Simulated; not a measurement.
All-electron atom: the nickel ion Ni3+ in [Ne] 3s2 3p5 3d7 4d1 (not the ground configuration).

Calculated with a radial shooting solver on a logarithmic mesh with Libxc functionals: scalar-relativistic Kohn-Sham, PBEsol, spin-polarised, spherical densities, finite nucleus; open shells are filled with parallel spins first; Fermi nuclear charge, rms radius 3.7757 fm.

Energy parts (Ry):
| part | energy |
|---|---|
| total | -3026.77953 |
| kinetic | 3068.78981 |
| electron-nucleus | -7173.24635 |
| Hartree | 1198.32562 |
| exchange-correlation | -120.64862 |

Orbitals (lengths in bohr, moments of r in powers of bohr; <r^-3> diverges for s and p1/2; r(90%) holds 90 % of the orbital's charge):
orbital,occ.,eigenvalue (Ry),<r^2>,<r^-3>,<r>,r(90%)
1s up,1,-607.3497,0.003940,-,0.05412,0.0967
1s down,1,-607.3069,0.003939,-,0.05412,0.0967
2s up,1,-76.28943,0.07095,-,0.2452,0.380
2s down,1,-76.10215,0.07073,-,0.2448,0.379
2p up,3,-66.25653,0.05698,623.9,0.2154,0.353
2p down,3,-66.09228,0.05677,625.4,0.2151,0.352
3s up,1,-12.20695,0.6087,-,0.7273,1.08
3s down,1,-11.79054,0.6155,-,0.7311,1.09
3p up,3,-9.26501,0.6679,84.14,0.7550,1.15
3p down,2,-8.85739,0.6795,82.55,0.7611,1.17
3d up,5,-4.52170,0.8635,8.660,0.8337,1.38
3d down,2,-4.13813,0.9141,8.390,0.8550,1.43
4d up,1,-1.38286,10.78,0.8053,3.082,4.52

The highest occupied level is 4d up at -18.815 eV. The electron density at the nucleus is 1.974e+04 e/bohr^3 (large components only). Spin moment in Bohr magnetons: 5. The spin density at the nucleus is -1.140 e/bohr^3 (1s -0.806, 2s -2.265, 3s 1.931). The density falls to 0.001 e/bohr^3 at r = 4.05 bohr. Summed over all electrons, <r^2> = 22.00 bohr^2, which gives a Langevin (diamagnetic) susceptibility term of -17.4 x 10^-6 cm^3/mol.

The calculation behind this took 0.18 s of wall time on one thread (processor not recorded).
